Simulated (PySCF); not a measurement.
`[O+]#[C-]->[Re+]12345(<-[C-]#[O+])(<-[C-]#[O+])<-[cH]6[cH]->1[cH]->2[cH]->3[cH]->4[cH]->56`, [C$_{9}$H$_{6}$O$_{3}$Re]+: shieldings with and without spin–orbit coupling

Bonds: Re1-C2, Re1-C3, Re1-C4, Re1-C5, Re1-C6, Re1-C7, Re1-C14, Re1-C16, Re1-C18, C2-C3, C2-C7, C3-C4, C4-C5, C5-C6, C6-C7, C14-O15, C16-O17, C18-O19. C2 carries H8; C3 carries H9; C4 carries H10; C5 carries H11; C6 carries H12; C7 carries H13.

Total charge +1.

Calculated values (PySCF 2.14.0): GIAO shieldings, PBE/pcSseg-1 (x2c-TZVPall-2c with s functions decontracted on Re), isolated molecule, finite nuclei, GFN2-xTB geometry. The geometry comes from tight binding, so the shape of the complex may be an artefact.

Equivalent atoms are averaged.

Isotropic shieldings, spin-free X2C:
```json
{"atoms": "Re1", "σ (ppm)": "3427"}
{"atoms": "O15/O17/O19", "σ (ppm)": "-91.3"}
{"atoms": "C2/C3/C4/C5/C6/C7", "σ (ppm)": "64.1"}
{"atoms": "C14/C16/C18", "σ (ppm)": "-25.7"}
{"atoms": "H8/H9/H10/H11/H12/H13", "σ (ppm)": "24.39"}
```

(1) What does spin–orbit coupling add to each value?

(2) How much does spin–orbit coupling lower the total energy, and what happens to the HOMO–LUMO gap?

Results:

(1) 
| atoms | place against the nearest atom past Zn | spin change | σ, full (ppm) |
| --- | --- | --- | --- |
| Re1 | itself | +3489 | 6916 |
| O15/O17/O19 | 2 bonds away | +2.6 | -88.7 |
| C2/C3/C4/C5/C6/C7 | bonded | +1.0 | 65.1 |
| C14/C16/C18 | bonded | +29.8 | 4.1 |
| H8/H9/H10/H11/H12/H13 | 2 bonds away | -0.15 | 24.24 |

Spin change: spin–orbit X2C less spin-free X2C; at a heavy nucleus it also holds the spin-dependent field terms, which shield all compounds of the element alike (a few ppm at F already). Among H and C the largest spin change is at C14/C16/C18 (bonded): shielded by 29.8 ppm, so its chemical shift falls against a spin-free estimate.

(2) With screened-nuclear spin–orbit coupling the energy falls by 355.7 eV, nearly all of it in the cores of the heavy atoms; the gap goes from 3.40 to 3.22 eV.

Timing: of two timed runs behind this (inputs of 19 atoms), the shorter needed 1.9 min of wall time and the longer 6.6 min, on one thread of Intel Xeon 6975P-C. The hosts were shared with other jobs, which can slow a run.
